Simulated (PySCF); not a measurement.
Where the electron goes

C5H8N2S.
Atom-mapped SMILES: `[CH3:1][CH:2]([CH3:3])[c:4]1[n:5][cH:6][n:7][s:8]1` (hydrogens: H9, H10, H11 on C1; H12 on C2; H13, H14, H15 on C3; H16 on C6)

Structure used (GFN2-xTB), in Å, numbered top down from 1:
```
atom  x, y, z in Å
C1    -1.2597    1.2914    0.5571
C2    -0.7741   -0.1578    0.6323
C3    -1.3632   -0.9889   -0.5116
C4     0.7095   -0.1936    0.5471
N5     1.4240    0.3068   -0.4093
C6     2.7264    0.0799   -0.1742
N7     3.0660   -0.5665    0.9042
S8     1.7254   -0.9571    1.7474
H9    -0.8659    1.8716    1.3885
H10   -2.3456    1.3211    0.5952
H11   -0.9237    1.7443   -0.3716
H12   -1.0787   -0.5954    1.5889
H13   -1.0248   -2.0211   -0.4506
H14   -2.4487   -0.9753   -0.4575
H15   -1.0503   -0.5759   -1.4670
H16    3.4757    0.4256   -0.8629
```

Computed with TDDFT PBE0/def2-SVPD, vertical, gas phase, core orbitals frozen in the response (PySCF).

Frontier orbitals with the atoms that hold most of them (Löwdin shares over 4%, at most four atoms; ? is withheld):

```tsv
orbital	ε (eV)	atoms
LUMO+2	0.57	S8 28%, C1 12%, C3 11%, C6 8%
LUMO+1	-0.14	S8 60%, N7 10%, C4 7%, H12 7%
LUMO	-1.19	?
HOMO	-7.79	S8 31%, N7 20%, C6 18%, C4 17%
HOMO-1	-8.25	?
HOMO-2	-8.69	N7 44%, S8 14%, C4 10%, C6 8%
HOMO-3	-8.82	N5 32%, S8 23%, N7 19%, C4 11%
```

Problem. Which atoms hold the HOMO-1, and with what shares?

Solution. N5 (bonded to 2 C) 52%; N7 (bonded to C and S) 20%; S8 (bonded to C and N) 12%; C4 (bonded to C, N and S) 6%. By element: nitrogen 72%, sulfur 12%, carbon 6% or more.

Problem. Give the leading atoms of the LUMO.

Solution. C4 (bonded to C, N and S) 25%; S8 (bonded to C and N) 25%; N7 (bonded to C and S) 18%; N5 (bonded to 2 C) 12%. By element: nitrogen 30%, carbon 25% or more, sulfur 25%.

Problem. How does S1 compare with the orbital gap of 6.60 eV?

Solution. S1 is at 5.28 eV (f = 0.0011), 1.32 eV below the gap, made of HOMO-1→LUMO (99%). Its leading pair isn't HOMO and LUMO; the energies of that pair differ by 7.06 eV. Without the coupling terms of the response equations the lowest excitation would equal the gap.

Problem. Give energy, strength and leading configuration of S1, S2, S3 and S4, and follow the Löwdin shares of the leading atoms from the occupied to the empty orbital.

Solution. 
- S1 (5.28 eV, f 0.0011), HOMO-1→LUMO (99%): N5 52% → 12%, N7 20% → 18%, C4 6% → 25%, S8 12% → 25%
- S2 (5.81 eV, f 0.103), HOMO→LUMO (80%): S8 31% → 25%, N7 20% → 18%, C4 17% → 25%
- S3 (5.82 eV, f 0.011), HOMO-2→LUMO (82%): N7 44% → 18%, S8 14% → 25%, C4 10% → 25%
- S4 (6.06 eV, f 0.0005), HOMO→LUMO+1 (88%): S8 31% → 60%, N7 20% → 10%

Löwdin shares depend on the basis, the more so with diffuse functions.

On one thread, Arm Neoverse V2, no GPU, on a shared host, this took 49 s.

One conformer stands for the species.
